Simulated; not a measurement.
Reactions of CH4O2Sn (`C[O][Sn][OH]`).

Calculated with an electronic-structure code (gas phase, PBE0-D4/def2-TZVP geometries, no zero-point term in ΔE). CCSD(T)/CBS adds triple-zeta CCSD(T) − MP2 to the extrapolated MP2 energy (def2 sets, frozen cores). This one scheme is used for every species, atoms too. Functionals use def2-TZVPP. No spin–orbit coupling; open shells (•) take unrestricted orbitals. Spin–orbit coupling would lower the free atoms: a little for C, O; strongly for Sn. def2 core potentials past Kr. For Nb, Sn outer-core shells are correlated without core-valence functions, so the limit isn't a true one: a few kJ/mol of doubt a bond, and 10 to 20 or more in all where bonds break to atoms. Each species was taken in one conformer, which may not be the lowest.

| reaction | CCSD(T)/CBS(def2) (kJ/mol) |
| --- | --- |
| `C[O][Sn][OH]` + `C[O][Nb](=[NH])([OH])[F]` → `C[O][Sn][O]C` + `[NH]=[Nb]([OH])([OH])[F]` | ? |
| `C[O][Sn][OH]` + HCl → `C[O][Sn][Cl]` + H₂O | ? |
| `C[O][Sn][OH]` + H–F → `C[O][Sn][F]` + H₂O | -45 |
| `C[O][Sn][OH]` + `COCCO` → `COCCOC` + `[OH][Sn][OH]` | -8 |
| `C[O][Sn][OH]` + CH₃SH → `C[S][Sn][OH]` + CH₃OH | -23 |
| `C[O][Sn][OH]` + NH₃ → `[NH2][Sn][OH]` + CH₃OH | 35 |
| `C[O][Sn][OH]` + CH₃OH → `C[O][Sn][O]C` + H₂O | 4 |
| `C[O][Sn][OH]` → `[CH2]` (triplet) + `[OH][Sn][OH]` | ? |
| `C[O][Sn][OH]` + NH₃ → `C[O][Sn][NH2]` + H₂O | 29 |
| `C[O][Sn][OH]` → C• + 4 H• + 2 O• + Sn• | 2895 |

Question: Fill in the missing values. (Best estimate.)

Answer: The calculation gave: `C[O][Sn][OH]` + `C[O][Nb](=[NH])([OH])[F]` → `C[O][Sn][O]C` + `[NH]=[Nb]([OH])([OH])[F]`: +18.9 kJ/mol; `C[O][Sn][OH]` + HCl → `C[O][Sn][Cl]` + H₂O: -75.8 kJ/mol; `C[O][Sn][OH]` → `[CH2]` (triplet) + `[OH][Sn][OH]`: +374.6 kJ/mol.

Largest T1 diagnostic: 0.021, for `[NH]=[Nb]([OH])([OH])[F]`.

Wall-clock times of runs on species here (2 to 16 atoms): PBE0-D4/def2-TZVPP single point (19 runs), 0.15 to 9.5 s each on 2 to 4 threads, plus one NVIDIA H100 GPU for one of the runs; PBE0-D4/def2-TZVP vibrational analysis (17 runs), 0.8 s to 2.9 min each on 2 to 4 threads, plus one NVIDIA H100 GPU for one of the runs. They ran on various AMD EPYC, Arm Neoverse and Intel Xeon processors (where recorded). Some hosts and some GPUs were shared, and the program was a development build.
